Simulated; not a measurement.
Correlation energies from several functionals, in hartree. Species: Sr [Kr] 5s2; Cs4+ [Kr] 4d10 5s2 5p3; Kr3+ [Ar] 3d10 4s2 4p3; Yb2+ [Xe] 4f14; Ca2+ [Ar]. Calculated with a radial shooting solver on a logarithmic mesh with Libxc functionals: non-relativistic Kohn-Sham, exchange-only LDA, spin-polarised, spherical densities, point nucleus. Every spin shell is full or empty, so the densities are truly spherical. Functionals are evaluated on that one density, not self-consistently.

| functional | Sr | Cs4+ | Kr3+ | Yb2+ | Ca2+ |
|---|---|---|---|---|---|
| PW92 | -3.4387 | -5.0559 | -3.0841 | -7.0446 | -1.5113 |
| PZ | -3.4371 | -5.0528 | -3.0782 | -7.0479 | -1.5085 |
| Wigner | -1.9964 | -2.6845 | -1.6968 | -3.6929 | -0.94653 |
| Chachiyo | -3.3900 | -4.9913 | -3.0386 | -6.9642 | -1.4854 |
| PBEsol | -2.1108 | -3.1765 | -1.8639 | -4.5920 | -0.85707 |
| LYP | -1.8342 | -2.6440 | -1.6220 | -3.6912 | -0.78848 |
| P86 | -2.1092 | -3.1868 | -1.8531 | -4.6035 | -0.84087 |
| PW91 | -2.0024 | -3.0403 | -1.7728 | -4.3983 | -0.81006 |
| AM05 | -3.1780 | -4.7204 | -2.8525 | -6.6198 | -1.3755 |
| TPSS | -1.8498 | -2.8070 | -1.6301 | -4.0915 | -0.74298 |
| SCAN | -1.8552 | -2.8064 | -1.6331 | -4.1495 | -0.72406 |
| r2SCAN | -1.8708 | -2.8242 | -1.6467 | -4.1664 | -0.73133 |
| B95 | -2.2286 | -3.4694 | -1.9781 | -5.0809 | -0.87749 |

Time and hardware: 5 timed runs behind this needed 0.17 to 0.41 s of wall time each (median 0.27 s), on one thread (processor not recorded).
